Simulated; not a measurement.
Reactions of `CC(F)C(F)C(F)F`.

Gas-phase electronic energies from the program, PBE0-D4/def2-TZVP geometries. CCSD(T)/CBS adds triple-zeta CCSD(T) − MP2 to the extrapolated MP2 energy (def2 sets, frozen cores). This one scheme is used for every species. Functionals use def2-TZVPP. B3LYP here is the variant with VWN-RPA as its local correlation; programs differ in this. Each species was taken in one conformer, which may not be the lowest.

| reaction | CCSD(T)/CBS(def2) (kJ/mol) |
| --- | --- |
| `C[C@H](F)[C@H](F)C(F)F` → `FCC(CF)C(F)F` | 7 |
| `C[C@H](F)[C@H](F)C(F)F` → `CC(F)C(F)F` + `[CH]F` | 372 |
| `C[C@H](F)[C@H](F)C(F)F` + `OC(F)CF` → `FCC(F)OC(F)F` + `CC(F)CF` | 9 |
| `C[C@H](F)[C@H](F)C(F)F` + H–F → `FC(F)C(F)F` + `CCF` | ? |

Question: Fill in the missing values. (Best estimate.)

Answer: The calculation gave: `C[C@H](F)[C@H](F)C(F)F` + H–F → `FC(F)C(F)F` + `CCF`: +44.1 kJ/mol.

Largest T1 diagnostic: 0.018, for `[CH]F`.

Wall times of runs on species here: PBE0-D4/def2-TZVP vibrational analysis (9 runs), 1.2 s to 3.4 min each. They ran on 2 to 4 threads of various AMD EPYC and Arm Neoverse processors (where recorded), plus one NVIDIA H100 GPU for 2 of the runs. Some shared hosts and GPUs; development build.
